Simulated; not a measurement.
Values are calculated unless marked as measured or tabulated.
H, configuration 2s1 (not the ground configuration).

Code: a radial shooting solver on a logarithmic mesh with Libxc functionals. Model: Dirac Kohn-Sham, OLYP, spin-unpolarised, spherical densities, point nucleus.

Energy parts (Ry):
part                    energy
total                 -0.25694
kinetic                0.24614
electron-nucleus      -0.49580
Hartree                0.15555
exchange-correlation  -0.16282

Orbitals (lengths in bohr, moments of r in powers of bohr; r(max) is where P^2 peaks):
orbital  occ.  eigenvalue (Ry)  <r^4>  r(max)    <r>  <r^2>
2s1/2       1         -0.14010   2628   5.035  5.815  39.41

The highest occupied level is 2s1/2 at -1.906 eV. The density falls to 0.001 e/bohr^3 at r = 1.28 bohr.

Run time: the run behind this took 0.02 s of wall time on one thread (processor not recorded).
